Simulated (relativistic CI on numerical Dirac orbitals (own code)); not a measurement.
## Inner-shell lines of Zr XXXVI

Computed by Dirac-Coulomb-Breit CI, separate exchange-only KLI orbitals for each configuration, model QED, valence Slater integrals scaled by 0.85 (own radial code, finite nucleus).

Configurations in the expansion: 1s2 2s2 2p, 1s 2s2 2p2, 1s 2s2 2p 3p, 1s2 2s 2p2, 1s 2s 2p3, 1s 2s 2p2 3p. Levels of other configurations are missing.

The table holds the strongest lines. The upper levels have an inner-shell vacancy. Auger decay, open to those above the ionisation limit, is not computed, and radiative decays to configurations outside the model are missing too. Absolute energies can be off by a few tenths of a per cent, and at this charge the scaling can make term splittings too narrow, so close lines can change order. LS names give the leading component, which can be well under half, for lower levels too. Brackets number the levels in order of energy.

```
   λ (Å)                     Upper                   Lower   A (s⁻¹)  gA (s⁻¹)
0.775437    1s 2s 2p3 6S°_5/2 [16]   1s2 2s 2p2 4P_3/2 [4]  4.20e+14  2.52e+15
0.775335    1s 2s 2p3 4D°_7/2 [24]   1s2 2s 2p2 2D_5/2 [8]  6.34e+14  5.07e+15
0.775231    1s 2s 2p3 4P°_3/2 [28]   1s2 2s 2p2 2S_1/2 [9]  5.40e+14  2.16e+15
0.774681    1s 2s 2p3 2D°_3/2 [29]  1s2 2s 2p2 2P_3/2 [10]  6.27e+14  2.51e+15
 0.77454    1s 2s2 2p2 2D_5/2 [13]  1s2 2s2 2p 2P°_3/2 [2]  7.69e+14  4.61e+15
0.774257    1s 2s 2p3 4D°_3/2 [17]   1s2 2s 2p2 4P_5/2 [5]  5.31e+14  2.13e+15
0.774174    1s 2s 2p3 2D°_5/2 [32]  1s2 2s 2p2 2P_3/2 [10]  5.81e+14  3.49e+15
0.773614    1s 2s 2p3 2D°_5/2 [27]   1s2 2s 2p2 2D_5/2 [8]  3.99e+14  2.39e+15
0.772543    1s 2s 2p3 2P°_3/2 [21]   1s2 2s 2p2 4P_5/2 [5]  9.47e+14  3.79e+15
0.771973    1s 2s 2p3 2D°_5/2 [32]   1s2 2s 2p2 2D_5/2 [8]  6.10e+14  3.66e+15
0.770821    1s 2s 2p3 4D°_7/2 [24]   1s2 2s 2p2 4P_5/2 [5]  8.07e+14  6.46e+15
0.770809    1s 2s 2p3 4D°_5/2 [23]   1s2 2s 2p2 4P_3/2 [4]  9.00e+14  5.40e+15
0.770068    1s 2s 2p3 2P°_3/2 [35]   1s2 2s 2p2 2S_1/2 [9]  1.12e+15  4.48e+15
0.769925    1s 2s 2p3 4D°_3/2 [17]   1s2 2s 2p2 4P_1/2 [3]  1.83e+15  7.33e+15
0.769688    1s 2s2 2p2 4P_5/2 [18]  1s2 2s2 2p 2P°_3/2 [2]  6.79e+14  4.07e+15
0.769649    1s 2s 2p3 2S°_1/2 [30]   1s2 2s 2p2 2P_1/2 [7]  1.73e+15  3.47e+15
0.769519    1s 2s 2p3 2D°_3/2 [29]   1s2 2s 2p2 2D_3/2 [6]  1.26e+15  5.05e+15
0.769442    1s 2s 2p3 2S°_1/2 [30]   1s2 2s 2p2 2D_3/2 [6]  1.69e+15  3.38e+15
 0.76938    1s 2s 2p3 2D°_3/2 [31]   1s2 2s 2p2 2P_1/2 [7]  9.14e+14  3.65e+15
0.769301    1s 2s 2p3 4P°_5/2 [34]   1s2 2s 2p2 2D_5/2 [8]  1.64e+15  9.82e+15
 0.76921    1s 2s2 2p2 2P_1/2 [14]  1s2 2s2 2p 2P°_1/2 [1]  2.38e+15  4.76e+15
0.769173    1s 2s 2p3 2D°_3/2 [31]   1s2 2s 2p2 2D_3/2 [6]  1.02e+15  4.06e+15
 0.76912    1s 2s 2p3 2D°_5/2 [27]   1s2 2s 2p2 4P_5/2 [5]  2.05e+15  1.23e+16
0.769118    1s 2s 2p3 4D°_1/2 [19]   1s2 2s 2p2 4P_1/2 [3]  1.61e+15  3.22e+15
0.769019    1s 2s 2p3 2D°_5/2 [32]   1s2 2s 2p2 2D_3/2 [6]  4.57e+14  2.74e+15
0.769018    1s 2s 2p3 4D°_3/2 [25]   1s2 2s 2p2 4P_3/2 [4]  2.15e+15  8.61e+15
0.768931    1s 2s 2p3 2P°_1/2 [36]  1s2 2s 2p2 2P_3/2 [10]  3.08e+15  6.17e+15
0.768816    1s 2s2 2p2 2D_3/2 [15]  1s2 2s2 2p 2P°_1/2 [1]  1.89e+15  7.55e+15
0.768688    1s 2s 2p3 2P°_3/2 [37]  1s2 2s 2p2 2P_3/2 [10]  1.29e+15  5.15e+15
0.768598    1s 2s 2p3 4P°_3/2 [28]   1s2 2s 2p2 4P_5/2 [5]  1.21e+15  4.84e+15
0.768543    1s 2s2 2p2 2P_3/2 [20]  1s2 2s2 2p 2P°_3/2 [2]  3.07e+15  1.23e+16
0.768365    1s 2s 2p3 4P°_1/2 [26]   1s2 2s 2p2 4P_3/2 [4]  1.42e+15  2.85e+15
0.767952    1s 2s 2p3 2P°_3/2 [35]   1s2 2s 2p2 2D_5/2 [8]  1.95e+15  7.79e+15
0.767931    1s 2s2 2p2 2S_1/2 [22]  1s2 2s2 2p 2P°_3/2 [2]  1.59e+15  3.17e+15
0.659821  1s 2s2 2p 3p 2D_3/2 [44]  1s2 2s2 2p 2P°_1/2 [1]  5.26e+14  2.10e+15
```

Time and hardware: the run behind this took 0.18 s on one thread (processor not recorded).
